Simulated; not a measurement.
Cr II, 23 electrons, occupied as [Ar] 3d5. All-electron calculation, non-relativistic Kohn-Sham, SCAN, spin-unpolarised, spherical densities, point nucleus; meta-GGA in the generalised Kohn-Sham scheme. Program: a radial shooting solver on a logarithmic mesh with Libxc functionals.

X-ray form factor f0, the Fourier transform of the density (f0(0) = 23):

| sin(theta)/lambda (1/angstrom) | f0 (electrons) |
|---|---|
| 0.05 | 22.593 |
| 0.1 | 21.495 |
| 0.15 | 19.976 |
| 0.2 | 18.284 |
| 0.25 | 16.585 |
| 0.3 | 14.976 |
| 0.4 | 12.219 |
| 0.5 | 10.165 |
| 0.6 | 8.737 |
| 0.8 | 7.092 |
| 1 | 6.140 |
| 1.25 | 5.138 |
| 1.5 | 4.185 |
| 2 | 2.693 |

Time and hardware: the run behind this needed 0.09 s (wall time) on one thread (processor not recorded).
